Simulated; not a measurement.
Species: the lutetium ion Lu40+. Configuration: [Ar] 3d9.75 4s2 4p1 5s0.25 (fractional occupations, a model configuration). All-electron calculation, scalar-relativistic Kohn-Sham, SOGGA, spin-polarised, spherical densities, point nucleus; open shells are filled with parallel spins first (spin-orbit coupling, left out, can overturn this in heavy ions). Program: a radial shooting solver on a logarithmic mesh with Libxc functionals.

Unscreened Slater integrals over Kohn-Sham orbitals (cm^-1). They are taken over the spin-up orbitals.

integral,value
"F0(5s,5s)",278880
"F0(5s,4p)",329240
"G1(5s,4p)",34519
"F0(5s,4s)",330870
"G0(5s,4s)",25752
"F0(5s,3d)",377310
"G2(5s,3d)",20013
"F0(4p,4p)",459530
"F2(4p,4p)",239070
"F0(4p,4s)",464430
"G1(4p,4s)",313500
"F0(4p,3d)",581630
"F2(4p,3d)",169290
"G1(4p,3d)",55114
"G3(4p,3d)",55855
"F0(4s,4s)",469790
"F0(4s,3d)",589360
"G2(4s,3d)",56176
"F0(3d,3d)",1062000
"F2(3d,3d)",543030
"F4(3d,3d)",349810

Derived for the open shells (J is the average intra-shell exchange parameter used in DFT+U). 3d: Racah B = F2/49 - 5 F4/441 = 7116 cm^-1, C = 35 F4/441 = 27760 cm^-1, C/B = 3.90, F4/F2 = 0.644, J = (F2 + F4)/14 = 63770 cm^-1. 4p: J = F2/5 = 47810 cm^-1.

Time and hardware: the calculation behind this needed 0.26 s (wall time) on one thread (processor not recorded).
